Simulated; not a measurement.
Results of a calculation; reference values are marked as such.
Ionisation of At, [Hg] 6p5, to At+, [Hg] 6p4, under several functionals. Dirac Kohn-Sham, spin-unpolarised, spherical densities, finite nucleus; open shells fill j = l - 1/2 first; a radial shooting solver on a logarithmic mesh with Libxc functionals. The NIST Atomic Spectra Database gives 9.318 eV (measured). Rank these functionals by the error of their Delta-SCF ionisation energy: PBEsol; XLYP; exchange-only LDA; SOGGA; exchange-only B88; Wu-Cohen GGA.

Answer. From best to worst: XLYP 9.336 eV (+0.018); SOGGA 9.397 eV (+0.080); PBEsol 9.486 eV (+0.169); Wu-Cohen GGA 9.490 eV (+0.173); exchange-only B88 8.572 eV (-0.746); exchange-only LDA 8.502 eV (-0.816). Spin polarisation and multiplet splitting are left out, so open shells lie too high by an amount that depends on their filling.

Beside tabulated values, note that spin-unpolarised runs miss the spin-polarisation part of the exchange energy of open shells.

Run times: 12 timed runs behind this took 0.15 to 0.21 s of wall time each (median 0.18 s), on one thread (processor not recorded).
